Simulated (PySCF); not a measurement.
Order these species by their calculated properties.

All species are isolated and taken at one optimised geometry, non-relativistic unless stated. Electronic properties by PySCF.

Dipoles, sizes and rotational constants follow the conformer. The torsions of the flexible species, by atom-mapped SMILES:
- `[N:1]#[C:2][CH2:3][C@@H:4]1[CH2:5][Si@@H:6]([C:7]([NH2:8])=[O:9])[O:10]1`: C2–C3–C4–C5 -68°, C5–Si6–C7–N8 72°, H–N8–C7–Si6 8°, H–N8–C7–Si6 177°
- `[CH2:1]=[CH:2][CH2:3][SiH2:4][C@@:5]([F:6])([Cl:7])[CH2:8][SiH3:9]`: C1–C2–C3–Si4 108°, C2–C3–Si4–C5 -173°, C3–Si4–C5–F6 66°, Si4–C5–C8–Si9 -173°
- `[CH:1]#[C:2][c:3]1[cH:4][c:5]([C:6](=[O:7])[Cl:8])[cH:9][cH:10][c:11]1[CH3:12]`: C4–C5–C6–O7 180°
- `[CH:1]#[C:2][c:3]1[cH:4][cH:5][c:6]([CH3:7])[c:8]([C:9](=[O:10])[Cl:11])[cH:12]1`: C6–C8–C9–O10 14°
- `[CH:1]#[C:2][P:3]([CH2:4][CH:5]=[CH2:6])[C:7](=[O:8])[O:9][CH3:10]`: C2–P3–C4–C5 -70°, P3–C4–C5–C6 -112°, C2–P3–C7–O8 -121°, P3–C7–O9–C10 178°
- `[CH3:1][O:2][Si@@H:3]([SiH3:4])[C:5]([F:6])([F:7])[F:8]`: C1–O2–Si3–Si4 -169°, O2–Si3–C5–F6 -60°
- `[CH:1]#[C:2][c:3]1[n:4][c:5]([S:6][CH3:7])[cH:8][cH:9][p:10]1`: N4–C5–S6–C7 0°
- `[CH2:1]=[CH:2][C:3]1=[C:4]([CH3:5])[P@:6]1(=[O:7])[C:8]([CH3:9])=[O:10]`: C1–C2–C3–C4 -178°, C4–P6–C8–C9 156°
- `[CH:1]#[C:2][CH2:3][P:4]([CH:5]=[CH2:6])[C:7](=[O:8])[O:9][CH3:10]`: C2–C3–P4–C5 -82°, C3–P4–C5–C6 31°, C3–P4–C7–O8 -28°, P4–C7–O9–C10 176°
- `[O:1]=[S:2](=[O:3])([OH:4])[c:5]1[cH:6][cH:7][nH+:8][cH:9][cH:10]1`: O1–S2–C5–C6 161°, H–O4–S2–O1 -41°
- `[CH3:1][S:2](=[O:3])(=[O:4])[c:5]1[cH:6][n:7][s:8][n:9]1`: C1–S2–C5–C6 180°
- `[CH2:1]=[C:2]([CH3:3])[SiH2:4][CH2:5][CH2:6][SiH3:7]`: C1–C2–Si4–C5 -9°, C2–Si4–C5–C6 -69°, Si4–C5–C6–Si7 177°
- `[CH3:1][S:2][c:3]1[cH:4][cH:5][cH:6][p:7][c:8]1[C:9]#[N:10]`: C1–S2–C3–C4 -2°

The conformers of `FC[C@@H]1CCCC[C@@H](F)C1` aren't listed.

Question: Rank by HOMO–LUMO gap, lowest first (PBE0/pcSseg-1 at GFN2-xTB geometries).
A. `O(C(=O)P(CC=C)C#C)C`
B. `FC[C@@H]1CCCC[C@@H](F)C1`
C. `C=CC[SiH2][C@@](F)(Cl)C[SiH3]`
D. `C#Cc1ccc(C)c(C(=O)Cl)c1`
E. `CO[Si@@H]([SiH3])C(F)(F)F`
F. `Cc1ccc(C(Cl)=O)cc1C#C`
G. `N#CC[C@@H]1C[Si@@H](C(N)=O)O1`

Answer: D (4.96 eV), F (5.13 eV), G (6.22 eV), A (6.68 eV), C (7.17 eV), E (7.97 eV), B (9.91 eV).

Give the two extremes of that set in kcal/mol.

`C#Cc1ccc(C)c(C(=O)Cl)c1`: 114 kcal/mol; `FC[C@@H]1CCCC[C@@H](F)C1`: 229 kcal/mol.

Question: Rank by smallest rotational constant, lowest first (GFN2-xTB).
A. `C#CCP(C=C)C(=O)OC`
B. `C#CC1=PC=CC(SC)=N1`
C. `O=[P@@]1(C(C)=O)C(=C1C)C=C`
D. `C#Cc1cc(C(=O)Cl)ccc1C`
E. `[OH-]`
F. `O=S(=O)(O)C1=CC=[NH+]C=C1`

Answer: D (0.386 GHz), B (0.515 GHz), A (0.573 GHz), F (0.723 GHz), C (0.773 GHz), E (556.341 GHz).

Question: Rank by HOMO energy, highest first (PBE0/pcSseg-1 at GFN2-xTB geometries).
A. `C=C(C)[SiH2]CC[SiH3]`
B. `C(=O)([Si@H]1O[C@@H](C1)CC#N)N`
C. `C#CP(CC=C)C(=O)OC`
D. `C1(C)[P@](C(=O)C)(C=1C=C)=O`
E. `C#Cc1ccc(C)c(C(=O)Cl)c1`
F. `CS(=O)(=O)c1cnsn1`

Answer: C (-7.01 eV), D (-7.11 eV), E (-7.25 eV), B (-7.36 eV), A (-7.55 eV), F (-8.49 eV).

By how much do the two ends of that ranking differ?

By 1.48 eV, between `C#CP(CC=C)C(=O)OC` and `CS(=O)(=O)c1cnsn1`.

Question: Rank by dipole moment, highest first (PBE0/pcSseg-1 at GFN2-xTB geometries).
A. `CSc1cccpc1C#N`
B. `C=CC1=C(C)[P@]1(=O)C(C)=O`
C. `C(C=C)[SiH2][C@](C[SiH3])(Cl)F`
D. `n1c(pccc1SC)C#C`

Answer: A (6.57 D), C (2.49 D), B (1.86 D), D (0.72 D).

Cost: 15 timed runs behind this (PBE0/pcSseg-1 NMR shielding; inputs of 2 to 24 atoms) took 0.7 s to 2.4 min of wall time each (median 64 s), on one thread of various AMD EPYC, Arm Neoverse and Intel Xeon processors (where recorded). Some hosts were shared with other jobs, which can slow a run.
